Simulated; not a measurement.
All-electron atom: Lr25+ in [Xe] 4f14 5d10 (the NIST ground configuration).

Method: Dirac Kohn-Sham, Wu-Cohen GGA, spin-unpolarised, spherical densities, point nucleus; computed with a radial shooting solver on a logarithmic mesh with Libxc functionals.

Energy parts (hartree):
| part | energy |
|---|---|
| total | -37557.4277 |
| kinetic | 50016.9503 |
| electron-nucleus | -98835.8728 |
| Hartree | 11828.0672 |
| exchange-correlation | -566.5725 |

Orbitals (lengths in bohr, moments of r in powers of bohr; <r^-3> diverges for s and p1/2; r(max) is where P^2 peaks):
[
 {"orbital": "1s1/2", "occ.": "2", "eigenvalue (hartree)": "-5676.966", "<r>": "0.01138", "r(max)": "0.006451", "<r^-3>": "-"},
 {"orbital": "2s1/2", "occ.": "2", "eigenvalue (hartree)": "-1127.943", "<r>": "0.04690", "r(max)": "0.04032", "<r^-3>": "-"},
 {"orbital": "2p1/2", "occ.": "2", "eigenvalue (hartree)": "-1091.330", "<r>": "0.03730", "r(max)": "0.02769", "<r^-3>": "-"},
 {"orbital": "2p3/2", "occ.": "4", "eigenvalue (hartree)": "-839.7435", "<r>": "0.04919", "r(max)": "0.03820", "<r^-3>": "53690"},
 {"orbital": "3s1/2", "occ.": "2", "eigenvalue (hartree)": "-311.9795", "<r>": "0.1230", "r(max)": "0.1149", "<r^-3>": "-"},
 {"orbital": "3p1/2", "occ.": "2", "eigenvalue (hartree)": "-295.5309", "<r>": "0.1148", "r(max)": "0.1056", "<r^-3>": "-"},
 {"orbital": "3p3/2", "occ.": "4", "eigenvalue (hartree)": "-235.8142", "<r>": "0.1360", "r(max)": "0.1261", "<r^-3>": "14030"},
 {"orbital": "3d3/2", "occ.": "4", "eigenvalue (hartree)": "-211.3524", "<r>": "0.1165", "r(max)": "0.09607", "<r^-3>": "2523"},
 {"orbital": "3d5/2", "occ.": "6", "eigenvalue (hartree)": "-200.1968", "<r>": "0.1225", "r(max)": "0.1013", "<r^-3>": "1801"},
 {"orbital": "4s1/2", "occ.": "2", "eigenvalue (hartree)": "-101.2587", "<r>": "0.2644", "r(max)": "0.2542", "<r^-3>": "-"},
 {"orbital": "4p1/2", "occ.": "2", "eigenvalue (hartree)": "-93.65299", "<r>": "0.2611", "r(max)": "0.2493", "<r^-3>": "-"},
 {"orbital": "4p3/2", "occ.": "4", "eigenvalue (hartree)": "-77.09866", "<r>": "0.3006", "r(max)": "0.2876", "<r^-3>": "3973"},
 {"orbital": "4d3/2", "occ.": "4", "eigenvalue (hartree)": "-65.53056", "<r>": "0.2931", "r(max)": "0.2737", "<r^-3>": "689.5"},
 {"orbital": "4d5/2", "occ.": "6", "eigenvalue (hartree)": "-62.64224", "<r>": "0.3040", "r(max)": "0.2840", "<r^-3>": "476.9"},
 {"orbital": "4f5/2", "occ.": "6", "eigenvalue (hartree)": "-47.46394", "<r>": "0.2843", "r(max)": "0.2349", "<r^-3>": "126.3"},
 {"orbital": "4f7/2", "occ.": "8", "eigenvalue (hartree)": "-46.63911", "<r>": "0.2894", "r(max)": "0.2393", "<r^-3>": "116.3"},
 {"orbital": "5s1/2", "occ.": "2", "eigenvalue (hartree)": "-40.45364", "<r>": "0.5219", "r(max)": "0.5088", "<r^-3>": "-"},
 {"orbital": "5p1/2", "occ.": "2", "eigenvalue (hartree)": "-37.19546", "<r>": "0.5328", "r(max)": "0.5167", "<r^-3>": "-"},
 {"orbital": "5p3/2", "occ.": "4", "eigenvalue (hartree)": "-32.39202", "<r>": "0.6010", "r(max)": "0.5857", "<r^-3>": "1176"},
 {"orbital": "5d3/2", "occ.": "4", "eigenvalue (hartree)": "-27.56921", "<r>": "0.6295", "r(max)": "0.6065", "<r^-3>": "190.2"},
 {"orbital": "5d5/2", "occ.": "6", "eigenvalue (hartree)": "-26.78008", "<r>": "0.6479", "r(max)": "0.6254", "<r^-3>": "131.9"},
 {"orbital": "5f5/2", "occ.": "0", "eigenvalue (hartree)": "-20.93732", "<r>": "0.7018", "r(max)": "0.6620", "<r^-3>": "30.03"},
 {"orbital": "5f7/2", "occ.": "0", "eigenvalue (hartree)": "-20.74318", "<r>": "0.7099", "r(max)": "0.6705", "<r^-3>": "27.76"},
 {"orbital": "6s1/2", "occ.": "0", "eigenvalue (hartree)": "-21.09586", "<r>": "0.9276", "r(max)": "0.9333", "<r^-3>": "-"},
 {"orbital": "6p1/2", "occ.": "0", "eigenvalue (hartree)": "-19.66449", "<r>": "0.9592", "r(max)": "0.9647", "<r^-3>": "-"},
 {"orbital": "6p3/2", "occ.": "0", "eigenvalue (hartree)": "-17.87064", "<r>": "1.053", "r(max)": "1.070", "<r^-3>": "453.3"},
 {"orbital": "6d3/2", "occ.": "0", "eigenvalue (hartree)": "-15.71049", "<r>": "1.123", "r(max)": "1.144", "<r^-3>": "74.54"},
 {"orbital": "6d5/2", "occ.": "0", "eigenvalue (hartree)": "-15.39961", "<r>": "1.146", "r(max)": "1.171", "<r^-3>": "52.39"}
]

The highest occupied level is 5d5/2 at -728.72 eV. For comparison, the ionisation energy in NIST's Atomic Spectra Database is 745 eV (theoretical). In exact Kohn-Sham theory the highest level is minus the ionisation energy, but local and semilocal functionals leave it too shallow, through self-interaction and a potential that decays too fast; potentials with the right tail come closer. The density falls to 0.001 e/bohr^3 at r = 1.56 bohr. Summed over all electrons, <r^2> = 10.91 bohr^2, which gives a Langevin (diamagnetic) susceptibility term of -8.64 x 10^-6 cm^3/mol.

Run time: the run behind this needed 0.21 s of wall time on one thread (processor not recorded).
